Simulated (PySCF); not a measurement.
Here is a job for PySCF.
```python
from pyscf import gto, scf, mp

mol = gto.Mole()
mol.atom = '''
    Si    1.02786580   -0.53374027   -0.01003020
    S    -0.79987047    0.50345971    0.01180767
    H    -1.59219374   -0.58299159   -0.04849990
'''
mol.basis = 'cc-pvtz'
mol.charge = 1
mol.verbose = 4
mol.build()

mf = scf.RHF(mol)
mf = mf.density_fit(auxbasis='def2-universal-jkfit')
mf.kernel()

pt = mp.MP2(mf)
pt.kernel()
print('E(MP2) = %.10f' % pt.e_tot)
```

**Question.** What does this run give for the SCF-reference Mulliken (on the basis functions themselves) charges in atom order, number of basis functions, MP2 correlation energy, nuclear repulsion energy, SCF-reference HOMO-LUMO gap?

**Answer.** 
The SCF-reference Mulliken (on the basis functions themselves) charges in atom order is Si1 0.82, S2 0.00, H3 0.17 and the number of basis functions comes out as 82. The MP2 correlation energy comes out as -0.3386 Eh. The nuclear repulsion energy is 65.5186 Eh and the SCF-reference HOMO-LUMO gap comes out as 10.81 eV.
